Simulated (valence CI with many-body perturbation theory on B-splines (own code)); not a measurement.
**Which ion has this spectrum?**

A relativistic CI+MBPT calculation for an atom or ion with 71 electrons gives these levels (cm⁻¹):

```csv
J,Parity,E,g
3/2,even,0,0.76
5/2,even,305136,1.06
3/2,even,318634,1.16
1/2,even,333400,1.78
9/2,even,333429,1.03
7/2,even,334028,1.04
5/2,even,395588,1.21
7/2,even,633505,1.14
9/2,even,648228,1.13
3/2,even,657819,1.10
1/2,even,665696,1.55
5/2,even,666372,1.34
11/2,even,673127,1.09
7/2,even,693348,1.08
```

The energies are calculated, and their last digits are not significant.

(1) Which is it?
A. Rg40+
B. Mc44+
C. Fl43+
D. Cn41+

Results:

(1) D. Cn41+, ground level (5d3/2^3) J=3/2.

The calculation behind this took 52 s of wall time on one thread of Intel Xeon at 2.3 GHz. The host was shared with other jobs.
